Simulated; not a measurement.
## Abstraction of H: CH5GaO2 + CHF2 → CH4GaO2 + CH2F2

Gas-phase species: CH5GaO2 `C[O][GaH][OH]`, singlet; CHF2 (difluoromethyl radical) `F[CH]F`, doublet; CH4GaO2 `C[O][Ga][OH]`, doublet; CH2F2 (difluoromethane) `FCF`, singlet. A radical takes H: the energy is the difference in strength between the Ga–H bond broken and the C–H bond made.

Shapes, held fixed at every level: PBE0-D4/def2-TZVP. Flexible molecules stand in one conformer, not always the lowest. Programs: an electronic-structure code. Electronic energies: no zero-point or thermal term.

```tsv
level	kind	ΔE (kJ/mol)	less CCSD(T)/def2-TZVPP
MP2/def2-TZVPP	perturbation theory	-98.7	-6.5
HF/def2-TZVPP	Hartree–Fock	-79.0	+13.2
r2SCAN-D4/def2-TZVPP	meta-GGA	-87.2	+5.0
wB97M-V/def2-TZVPP	range-separated hybrid	-96.5	-4.3
wB97X-V/def2-TZVPP	range-separated hybrid	-86.0	+6.2
B2PLYP/def2-TZVPP	double hybrid	-95.5	-3.3
CCSD(T)/def2-TZVPP	coupled cluster or CI	-92.2	0.0
```

The highest level, CCSD(T)/def2-TZVPP, gives ΔE = -92.2 kJ/mol; the levels span -98.7 to -79.0. The column of differences is taken from that level and isn't an error. No measured value is set beside it here. Open shells run unrestricted. Relativity is left out for Ga. Outer-core shells of Ga are correlated, in sets that cover them unevenly.

Time and hardware: 23 timed runs behind this (inputs of 4 to 9 atoms) took 0.8 s to 2.4 min of wall time each (median 7.5 s), on 2 threads of AMD EPYC 7R13 (where recorded), plus one NVIDIA H100 GPU for 3 of the runs. Some hosts and some GPUs were shared with other jobs. The program was a development build.
